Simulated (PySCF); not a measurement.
Isomers of C3H8O2Si, one GFN2-xTB conformer each. Single-point energies are computed at PBE0/pcSseg-1 (PySCF, gas phase, no added dispersion term), electronic only.

| SMILES | GFN2-xTB relative energy (kcal/mol) |
| --- | --- |
| [SiH3]O[C@@H]1CCO1 | 40.9 |
| C=CO[Si@H](C)O | 26.5 |
| CO[C@H]1OC[SiH2]1 | 95.2 |
| C1CO[SiH2]OC1 | 0.0 |
| C[SiH2]OC(C)=O | 27.5 |
| CCOC(=O)[SiH3] | 66.5 |

Conformers: `[SiH3:1][O:2][C@@H:3]1[CH2:4][CH2:5][O:6]1` with Si1–O2–C3–C4 92°; `[CH2:1]=[CH:2][O:3][Si@H:4]([CH3:5])[OH:6]` with C1–C2–O3–Si4 -4°, C2–O3–Si4–C5 -66°, O3–Si4–O6–H 169°; `[CH3:1][O:2][C@H:3]1[O:4][CH2:5][SiH2:6]1` with C1–O2–C3–O4 64°, O2–C3–O4–C5 96°, C3–O4–C5–Si6 14°, O4–C5–Si6–C3 -10°, O2–C3–Si6–C5 -104°; `[CH2:1]1[CH2:2][O:3][SiH2:4][O:5][CH2:6]1` with C6–C1–C2–O3 -60°, C1–C2–O3–Si4 37°, C2–O3–Si4–O5 -12°, O3–Si4–O5–C6 12°; `[CH3:1][SiH2:2][O:3][C:4]([CH3:5])=[O:6]` with C1–Si2–O3–C4 -65°, Si2–O3–C4–C5 180°; `[CH3:1][CH2:2][O:3][C:4](=[O:5])[SiH3:6]` with C1–C2–O3–C4 84°, C2–O3–C4–O5 1°.

Task: What does PBE0/pcSseg-1 give for the same structures?

Result: 
| SMILES | PBE0/pcSseg-1 E (Eh) | PBE0/pcSseg-1 (kcal/mol) | GFN2-xTB (kcal/mol) | point group |
| --- | --- | --- | --- | --- |
| C[SiH2]OC(C)=O | -558.67218 | 0.0 | 27.5 | C1 |
| C=CO[Si@H](C)O | -558.66661 | 3.5 | 26.5 | C1 |
| C1CO[SiH2]OC1 | -558.66439 | 4.9 | 0.0 | Cs |
| CCOC(=O)[SiH3] | -558.60487 | 42.2 | 66.5 | C1 |
| [SiH3]O[C@@H]1CCO1 | -558.59253 | 50.0 | 40.9 | C1 |
| CO[C@H]1OC[SiH2]1 | -558.54302 | 81.0 | 95.2 | C1 |

GFN2-xTB puts C1CO[SiH2]OC1 lowest instead; measured from each level's own lowest isomer, the values differ by up to 27.5 kcal/mol (C[SiH2]OC(C)=O: 27.5 against 0.0). As drawn, the lowest has a C=O bond, a C(=O)–O unit and an Si–O bond, which the highest lacks; the highest has a four-membered ring, which the lowest lacks. Neighbours under 2.5 kcal/mol apart (C=CO[Si@H](C)O and C1CO[SiH2]OC1) can change places with a better method, another conformer or zero-point energy.

Task: Which frontier levels, dipoles and rotational constants go with these structures?

Result: 
```json
{"SMILES": "C[SiH2]OC(C)=O", "HOMO (eV, PBE0/pcSseg-1)": "-8.00", "LUMO (eV)": "0.16", "dipole (D)": "1.69", "A, B, C (MHz)": "5820, 1735, 1540"}
{"SMILES": "C=CO[Si@H](C)O", "HOMO (eV, PBE0/pcSseg-1)": "-6.92", "LUMO (eV)": "0.71", "dipole (D)": "2.08", "A, B, C (MHz)": "4928, 1968, 1553"}
{"SMILES": "C1CO[SiH2]OC1", "HOMO (eV, PBE0/pcSseg-1)": "-7.74", "LUMO (eV)": "1.09", "dipole (D)": "2.04", "A, B, C (MHz)": "4275, 3435, 2087"}
{"SMILES": "CCOC(=O)[SiH3]", "HOMO (eV, PBE0/pcSseg-1)": "-7.67", "LUMO (eV)": "-0.45", "dipole (D)": "1.84", "A, B, C (MHz)": "6256, 1531, 1386"}
{"SMILES": "[SiH3]O[C@@H]1CCO1", "HOMO (eV, PBE0/pcSseg-1)": "-7.70", "LUMO (eV)": "0.68", "dipole (D)": "1.93", "A, B, C (MHz)": "6249, 2064, 1884"}
{"SMILES": "CO[C@H]1OC[SiH2]1", "HOMO (eV, PBE0/pcSseg-1)": "-7.56", "LUMO (eV)": "-0.07", "dipole (D)": "0.93", "A, B, C (MHz)": "5523, 2171, 1774"}
```

Cost: 6 timed runs behind this (PBE0/pcSseg-1 NMR shielding; inputs of 14 atoms) took 12 to 70 s of wall time each (median 20 s), on one thread of various Arm Neoverse and Intel Xeon processors (where recorded). Some hosts were shared with other jobs, which can slow a run.
